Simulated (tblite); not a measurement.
Species: C₇H₁₆Si₂.
Geometry (GFN2-xTB, Å), atoms numbered from 1 in this order:
```xyz
25
C7H16Si2 angstrom
C     -2.2948   -0.8356    1.1726
C     -2.8030    0.5316    0.6754
C     -1.6522    1.1319   -0.1461
C     -0.7836   -0.0641   -0.5344
Si     0.9587    0.4030   -1.1280
C      2.0528    1.2360    0.2126
Si     3.1532   -0.3273    0.3740
C      2.1923   -1.0687   -1.1098
C     -0.8282   -0.9105    0.7363
H     -2.8611   -1.6393    0.6997
H     -2.4027   -0.9440    2.2514
H     -3.0758    1.1836    1.5051
H     -3.6891    0.4041    0.0528
H     -2.0083    1.6830   -1.0153
H     -1.0732    1.8203    0.4716
H     -1.3022   -0.6160   -1.3252
H      0.8641    1.1401   -2.3986
H      2.5922    2.1041   -0.1569
H      1.5469    1.5526    1.1207
H      4.5840   -0.1100    0.1501
H      2.9549   -1.0573    1.6293
H      2.7872   -1.1374   -2.0161
H      1.7624   -2.0529   -0.9471
H     -0.1862   -0.4677    1.5000
H     -0.4991   -1.9354    0.5713
```

All values are computed: GFN2-xTB (tblite) harmonic vibrations without scaling, gas phase. Errors from tens to a few hundred cm⁻¹ against measured bands are possible. Modes of hydrogen on silicon can be 10 to 20 % off. One conformer, not necessarily the lowest.

Harmonic wavenumbers (cm⁻¹): 36.3, 43.6, 46.2, 97.0, 132.6, 184.0, 223.8, 345.5, 366.4, 435.2, 461.5, 487.9, 543.3, 602.8, 613.9, 618.6, 621.3, 680.7, 685.1, 709.6, 742.5, 768.4, 780.1, 798.0, 834.6, 849.4, 911.9, 952.0, 957.1, 965.2, 996.4, 1012.9, 1023.5, 1079.0, 1086.3, 1115.5, 1122.5, 1150.9, 1188.6, 1206.0, 1222.5, 1254.7, 1266.8, 1307.4, 1314.9, 1330.2, 1333.0, 1466.7, 1468.8, 1485.2, 1496.5, 1499.6, 1515.2, 2184.4, 2226.8, 2242.6, 2924.6, 2964.9, 2971.8, 2977.6, 2993.5, 2995.4, 3003.2, 3006.1, 3006.3, 3008.0, 3013.3, 3016.6, 3021.2.

A = 2419, B = 646.4, C = 612.3 MHz; mass 156.079 u (most abundant isotopes); point group C1, symmetry number 1.

**Question.** Zero-point energy?

**Answer.** ½Σν̃ = 45497 cm⁻¹ = 130.08 kcal/mol.

**Question.** What is S at 400 K and 1 bar for an ideal gas of classical rigid rotors and harmonic oscillators?

**Answer.** Translation 42.53, rotation 31.07, vibration 49.99: S = 123.6 cal/(mol K).

**Question.** And Cp and H(400 K) − H(0)?

**Answer.** Cp = 60.92 cal/(mol K), of which vibrations give 52.97 (their classical limit is 69 R = 137.1); H(400 K) − H(0) = 13.34 kcal/mol without the zero-point energy, 10.16 from vibrations.

**Question.** What must be added to the electronic energy to get the Gibbs energy at 400 K and 1 bar?

**Answer.** ZPE + [H(400 K) − H(0)] − T·S = 130.08 + 13.34 − 49.44 = 93.98 kcal/mol.

**Question.** How do the functions run with temperature in this model?

**Answer.** 
| T (K) | S (cal/(mol K)) | Cp (cal/(mol K)) | H − H(0) (kcal/mol) | G − H(0) (kcal/mol) | ln q(vib) |
| --- | --- | --- | --- | --- | --- |
| 50 | 63.1 | 15.4 | 0.58 | -2.57 | 1.17 |
| 100 | 75.3 | 20.1 | 1.47 | -6.05 | 2.96 |
| 298.15 | 107.9 | 46.4 | 7.86 | -24.31 | 9.16 |
| 373.15 | 119.5 | 57.3 | 11.75 | -32.83 | 11.52 |
| 500 | 138.5 | 72.9 | 20.05 | -49.21 | 15.59 |
| 750 | 172.5 | 94.3 | 41.16 | -88.19 | 23.62 |
| 1000 | 201.6 | 108.1 | 66.57 | -135.04 | 31.25 |

q(vib) and H(0) count from the zero-point level.

**Question.** Which modes carry the vibrational entropy at 400 K?

**Answer.** 36.3 cm⁻¹: 6.03; 43.6 cm⁻¹: 5.67; 46.2 cm⁻¹: 5.56; 97.0 cm⁻¹: 4.09; 132.6 cm⁻¹: 3.48; 184.0 cm⁻¹: 2.84 cal/(mol K); the other 63 give 22.32 together.

Hindered rotation and anharmonicity are outside this model. Other conformers, if any are populated, would add a mixing term that is left out. The structure is chiral; the term R ln 2 for an equal mix with its mirror image is left out.

Run time: the GFN2-xTB harmonic vibrations run behind this (25 atoms in its input) took 1.2 s of wall time on one thread of AMD EPYC 9R45. The host was shared with other jobs, which can slow a run.
